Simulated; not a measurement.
`[CH3][GeH]([OH])[Cl]`. Charge 0, multiplicity 1.

```xyz
9

C     0.4346    0.9969    0.6283
Ge   -0.3179   -0.6945    0.0631
O     0.4706   -1.3202   -1.3926
Cl   -2.3990   -0.3354   -0.4119
H    -0.0757    1.3505    1.5249
H     1.4974    0.8734    0.8418
H     0.3101    1.7373   -0.1625
H    -0.2511   -1.8422    1.0730
H     0.3309   -0.7659   -2.1641
```

(1) What are the harmonic wavenumbers in cm⁻¹ at PBE0-D4/def2-TZVP (finite differences of forces, unscaled)? (Estimate.)

(2) Is this a minimum?

(3) Give the ideal-gas thermochemistry at 298.15 K and 1 bar (rigid rotor, harmonic oscillator; point group C1, symmetry number 1).

Results:

(1) The program gave: 125, 144, 167, 209, 233, 412, 617, 664, 694, 728, 815, 851, 932, 1266, 1446, 1450, 2194, 3066, 3162, 3164, 3893.

(2) Yes, all 21 modes are real.

(3) Zero-point energy 156.9 kJ/mol; H(298) − E = 177.4 kJ/mol; entropy 345.2 J/(mol·K), of which translation 170.6, rotation 112.0, vibration 62.7; G(298) − E = 74.4 kJ/mol.

Wall-clock times of runs on this molecule (9 atoms): PBE0-D4/def2-TZVP relaxation, 22 s; PBE0-D4/def2-TZVP vibrational analysis, 1.8 min. They ran on 4 threads of Arm Neoverse V2. The hosts were shared with other jobs. The program was a development build.
